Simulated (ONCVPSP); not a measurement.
# Before and after: ONCV potential for polonium

Po (Z = 84), optimised norm-conserving Vanderbilt (ONCV), made with ONCVPSP 4.0.1 (LDA (Perdew-Wang 92), non-relativistic). Core [Kr] 4d10 4f14, reference 5s2 5p6 5d10 6s2 6p4. Waves: 5s+6s: rc 1.30 bohr, ncon 4, nbas 7, qcut 7.4 1/bohr, 2 projectors; 5p+6p: rc 1.65 bohr, ncon 4, nbas 7, qcut 9.5 1/bohr, 2 projectors; 5d: rc 1.10 bohr, ncon 3, nbas 8, qcut 9.8 1/bohr, 2 projectors, debl 0.5 Ha. Local part: polynomial inside 0.80 bohr (lpopt 5, dvloc0 0 Ha). Core correction: none.

In the d channel the program set the typed energies aside and used -1.386, 0.250 Ha.

All-electron outer shells of the reference configuration (LDA (PZ), non-relativistic, ld1.x):

```json
{"shell": "4d", "level (eV)": "-467.31", "outermost node (bohr)": "0.19", "outermost maximum (bohr)": "0.38"}
{"shell": "4f", "level (eV)": "-196.10", "outermost node (bohr)": "–", "outermost maximum (bohr)": "0.33"}
{"shell": "5s", "level (eV)": "-136.79", "outermost node (bohr)": "0.48", "outermost maximum (bohr)": "0.83"}
{"shell": "5p", "level (eV)": "-99.46", "outermost node (bohr)": "0.49", "outermost maximum (bohr)": "0.88"}
{"shell": "5d", "level (eV)": "-37.72", "outermost node (bohr)": "0.50", "outermost maximum (bohr)": "0.99"}
{"shell": "6s", "level (eV)": "-13.43", "outermost node (bohr)": "1.07", "outermost maximum (bohr)": "2.00"}
{"shell": "6p", "level (eV)": "-5.93", "outermost node (bohr)": "1.15", "outermost maximum (bohr)": "2.36"}
```

Change: s: qcut 4.3.

Cutoffs: the cutoffs (Ha) at which the residual kinetic energy of the hardest occupied pseudo-wave falls to 1 and 0.1 mHa per electron; they do not see the model core or the augmentation charge, which bear on the density cutoff. Errors are all-electron minus pseudo energies relative to the spin-unpolarised reference configuration.

Problem. How do hardness, ghosts and transferability respond?

Solution. The potential gets harder (33 Ha and 72 Ha → 74 Ha and 101 Ha); both files keep a bound ghost (s); of the 4 tests that both files solve, the error grows in 0 and shrinks in 2 by more than 15 % and 0.3 meV (median size 0.2 → 0.1 meV).

```tsv
quantity	base	changed
cutoff, loose	33 Ha	74 Ha
cutoff, tight	72 Ha	101 Ha
loose cutoff by channel	s 33 Ha, p 18 Ha, d 27 Ha	s 74 Ha, p 18 Ha, d 27 Ha
bound ghosts	s	s
GHOST(+) flags under 300 eV	p at 127.1 eV	p at 127.1 eV
error for 5s2 5p6 5d10 6s2 6p3, meV [ΔE 9.48 eV]	0.0	0.0
error for 5s2 5p6 5d10 6s2 6p2, meV [ΔE 26.64 eV]	-0.4	-0.1
error for 5s2 5p6 5d10 6s2 6p1, meV [ΔE 52.17 eV]	-1.7	-0.8
error for 5s2 5p6 5d10 6s2 6p3.5, meV [ΔE 3.83 eV]	0.0	0.0
s: phases at 1.32 bohr within 0.05 rad from the reference energy up to (Ha; the scan ends near 5)	to the end of the scan	to the end of the scan
p: phases at 1.68 bohr within 0.05 rad from the reference energy up to (Ha; the scan ends near 5)	4.2	4.2
d: phases at 1.12 bohr within 0.05 rad from the reference energy up to (Ha; the scan ends near 5)	to the end of the scan	to the end of the scan
```

 A true bound ghost makes a file unfit for plane-wave use even where its test errors are small: the radial tests pick states by their node count and pass the ghost by.

The phases are scanned on a grid, which can step over a narrow ghost, so a range of agreement may be shorter than given.

Of two timed runs behind this, the shorter needed 4.9 s of wall time and the longer 5 s, on one thread (processor not recorded).
